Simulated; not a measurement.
A set of 12 reactions (substitution), with CCSD(T)/CBS values in kJ/mol:

```json
{"reaction": "`F[SiH2][CH](F)[SnH3]` + HCl → `F[SiH2]C(F)Cl` + `[SnH4]`", "ΔE": "37.5"}
{"reaction": "`N=C([SiH3])CCl` + NH₃ → `N=C(N)[SiH3]` + `CCl`", "ΔE": "-5.1"}
{"reaction": "`C=NC(F)[SiH2]N` + `O[SiH3]` → `C=NC(F)O[SiH3]` + `N[SiH3]`", "ΔE": "33.5"}
{"reaction": "`CB(C)Cl` + `C=CNC` → `C=CN(C)C` + `CBCl`", "ΔE": "66.7"}
{"reaction": "`C[Si@H]1[SiH2][C@H]1Cl` + `[OH][SnH3]` → `C[O][SnH3]` + `ClC1[SiH2][SiH2]1`", "ΔE": "110.7"}
{"reaction": "`OCC#CF` + `NBF` → `OCNBF` + `C#CF`", "ΔE": "22.6"}
{"reaction": "`CC(C)(F)F` + `C#CCO` → `C#CCOC` + `CC(F)F`", "ΔE": "72.3"}
{"reaction": "`C=C(N)[SiH3]` + HCl → `C=C(N)Cl` + SiH₄", "ΔE": "48.0"}
{"reaction": "`[SiH3]CC=S` + `O[SiH2]O` → `O[SiH2]OC=S` + `C[SiH3]`", "ΔE": "17.7"}
{"reaction": "`C[SiH2]N[SiH3]` + `OB(O)Cl` → `COB(O)Cl` + `[SiH3]N[SiH3]`", "ΔE": "100.7"}
{"reaction": "`CC[SiH](O)[SiH3]` + `OBCl` → `CCOBCl` + `O[SiH2][SiH3]`", "ΔE": "78.9"}
{"reaction": "`C#CC1CC1` + NH₃ → `NC1CC1` + `C#C`", "ΔE": "54.1"}
```

Calculated with an electronic-structure code (gas phase, PBE0-D4/def2-TZVP geometries, no zero-point term in ΔE). CBS: MP2 limit from def2 TZ/QZ plus the TZ coupled-cluster correction, frozen cores. This one scheme is used for every species. DFT in def2-TZVPP. B3LYP here is the variant with VWN-RPA as its local correlation; programs differ in this. Elements past krypton have def2 core potentials. For Sn outer-core shells are correlated without core-valence functions, which leaves a few kJ/mol of doubt a bond. Each species was taken in one conformer, which may not be the lowest. Close contacts that the SMILES don't draw, and that count in the energies: H···Si 1.62 Å in `C[Si@H]1[SiH2][C@H]1Cl`; H···Si 1.61 Å in `ClC1[SiH2][SiH2]1`.

Question: Give the mean, mean absolute and largest difference (level minus CCSD(T)/CBS, kJ/mol) for: PBE-D4, r2SCAN-D4, B3LYP-D4, ωB97X-V, ωB97M-V, B2PLYP, PBE, r2SCAN, HF/def2-TZVPP, MP2/def2-TZVPP, SCS-MP2/def2-TZVPP, HF/CBS(def2), MP2/CBS(def2), CCSD/CBS(def2). (Estimate.)

Answer: Computed: 
| level | mean | mean absolute | largest |
| --- | --- | --- | --- |
| PBE-D4 | -3.3 | 6.3 | -13.2 |
| r2SCAN-D4 | -2.8 | 5.5 | -13.9 |
| B3LYP-D4 | -5.2 | 6.0 | -12.9 |
| ωB97X-V | -6.1 | 6.2 | -12.0 |
| ωB97M-V | -3.0 | 3.6 | -10.4 |
| B2PLYP | -4.9 | 5.7 | -12.1 |
| PBE | -4.8 | 8.0 | -16.9 |
| r2SCAN | -3.3 | 5.9 | -15.0 |
| HF/def2-TZVPP | -11.5 | 12.0 | -22.1 |
| MP2/def2-TZVPP | 0.9 | 2.5 | 5.6 |
| SCS-MP2/def2-TZVPP | -3.4 | 3.7 | -5.9 |
| HF/CBS(def2) | -11.6 | 12.0 | -21.8 |
| MP2/CBS(def2) | 3.6 | 3.9 | 7.7 |
| CCSD/CBS(def2) | -0.4 | 0.9 | -1.9 |

The largest T1 diagnostic in the set is 0.016, for `O[SiH2]OC=S` (customary mark 0.02).

CCSD(T)/CBS is a level of theory with its own doubt, and the functionals carry their triple-zeta basis error, so these figures describe this set and don't rank the functionals.

Wall times of runs on species here (2 to 15 atoms): PBE-D4/def2-TZVPP single point (46 runs), 0.25 to 8.5 s each on 2 to 4 threads, plus one NVIDIA H100 GPU for 2 of the runs; B3LYP-D4/def2-TZVPP single point (46 runs), 0.25 to 11 s each on 2 to 4 threads, plus one NVIDIA H100 GPU for 2 of the runs; wB97X-V/def2-TZVPP single point (46 runs), 0.6 to 28 s each on 2 to 4 threads, plus one NVIDIA H100 GPU for 2 of the runs; B97M-V/def2-TZVPP single point (38 runs), 0.7 to 29 s each on 2 to 4 threads; PBE0-D4/def2-TZVP relaxation (46 runs), 0.65 to 71 s each on 2 to 4 threads, plus one NVIDIA H100 GPU for 4 of the runs; PBE0-D4/def2-TZVP vibrational analysis (38 runs), 1.5 s to 4.4 min each on 2 to 4 threads. They ran on various AMD EPYC, Arm Neoverse and Intel Xeon processors (where recorded). Some hosts and some GPUs were shared, and the program was a development build.
